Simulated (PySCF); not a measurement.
C$_{3}$H$_{7}$Se, doublet, at a GFN2-xTB geometry.

The PySCF input:
```python
from pyscf import gto, scf, dft, solvent

mol = gto.Mole()
mol.atom = '''
    C    -0.597373   -1.609951    1.038210
    C     0.349400   -0.443959    0.818004
    C     1.743224   -0.898703    0.424473
    Se   -0.386839    0.773581   -0.578794
    H    -0.222335   -2.240796    1.842781
    H    -0.676986   -2.212560    0.135327
    H    -1.591089   -1.258903    1.309108
    H     0.397412    0.175177    1.718614
    H     2.165854   -1.515087    1.216565
    H     1.708366   -1.487713   -0.490146
    H     2.399803   -0.046174    0.262640
'''
mol.basis = '6-31g'
mol.charge = 0
mol.spin = 1
mol.verbose = 3
mol.build()

mf = dft.UKS(mol)
mf.xc = 'pbe'
mf = mf.PCM()
mf.with_solvent.method = 'IEF-PCM'
mf.with_solvent.eps = 8.93
mf.kernel()
mf.analyze()
```

Question: What does this run give for the total energy, <S^2>, dipole moment, number of basis functions, HOMO energy?

Answer: 
| Item | Value |
|---|---|
| total energy | -2519.1296 Eh |
| <S^2> | 0.751 |
| dipole moment | 2.57 D |
| number of basis functions | 68 |
| HOMO energy | -5.01 eV |

These values belong to the state on which the SCF converged, which isn't shown to be the lowest.

Question: Roughly what does it cost on one core?

Answer: about 60 core-seconds (a rough figure).
